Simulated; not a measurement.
The gradient vanishes at this geometry of PH4 (point group C4v).

```xyz
5

P      0.0000     0.0000     0.5709
H      1.3200     0.0000    -0.1427
H      0.0000     1.3200    -0.1427
H     -1.3200     0.0000    -0.1427
H      0.0000    -1.3200    -0.1427
```
Charge 0, spin multiplicity 2.

**Question.** A frequency calculation with PBE/def2-TZVP, unrestricted as run follows. What does it show?

**Answer.** First-order saddle, 979i cm⁻¹. Harmonic wavenumbers (cm⁻¹): 979i, 711, 711, 942, 1217, 1594, 1804, 1804, 1994. The lowest imaginary mode moves mainly H2, H3, H4, H5. Stepping along it and relaxing lowers the energy by 23.5 kcal/mol: the bonds are kept, in a shape that is four-coordinate with largest angles of 172° and 99° (that point against this one: H–P 1.42/1.54 against 1.50 Å; sorted bond angles differing by up to 49°), and the point group is then C2v (minimum). At the final point <S²> = 0.76.
